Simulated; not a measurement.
Calculated with an electronic-structure code (gas phase, PBE0-D4/def2-TZVP geometries, no zero-point term in ΔE). CCSD(T)/CBS is the MP2 limit (def2-TZVPP, def2-QZVPP) plus CCSD(T) − MP2 in def2-TZVPP, frozen cores. Functionals use def2-TZVPP. B3LYP here is the variant with VWN-RPA as its local correlation; programs differ in this. One conformer a species, not always the lowest. Close contacts that the SMILES don't draw, and that count in the energies: Al···Cl 2.52 Å in `C[SiH](Cl)[SiH2][AlH2]`.

Consider the redistribution: `C[SiH](Cl)[SiH2][AlH2]` + `O=C=NP` → `C[SiH](Cl)N=C=O` + `[AlH2][SiH2]P`.

CCSD(T)/CBS gives -1.06 eV.

**Question.** Another level gave -1.00 eV. Which?
A. PBE-D4/def2-TZVPP
B. B3LYP/def2-TZVPP
C. PBE0-D4/def2-TZVPP
D. r2SCAN-D4/def2-TZVPP

**Answer.** D. r2SCAN-D4 -1.00, B3LYP -1.10, PBE0-D4 -0.93, PBE-D4 -0.85 eV.

Largest T1 diagnostic among the species: 0.017.

The D4 term adds +0.08 eV with B3LYP and +0.04 eV with PBE0; it sums over pairs of atoms, weighted by their polarisabilities, and B3LYP, whose exchange is more repulsive, gets the larger term. In def2-TZVPP, CCSD(T) changes the Hartree–Fock value by +0.30 eV (the triples alone add +0.06 eV) and MP2 changes it by +0.26 eV. From PBE to PBE0 (25 % exact exchange), in def2-TZVPP and without D4, ΔE moves by −0.08 eV.

CCSD(T)/CBS has its own doubt, a few kJ/mol and more with outer-core shells, so smaller differences from it don't rank the levels.

Wall-clock times of runs on species here (6 to 13 atoms): PBE-D4/def2-TZVPP single point (4 runs), 1.6 to 2.8 s each; r2SCAN-D4/def2-TZVPP single point (4 runs), 2.9 to 6 s each; PBE0-D4/def2-TZVP relaxation (4 runs), 11 to 57 s each; CCSD(T)/def2-TZVPP single point (4 runs), 27 s to 6.3 min each. They ran on 2 to 4 threads of various Arm Neoverse and Intel Xeon processors (where recorded). Some hosts were shared with other jobs. The program was a development build.
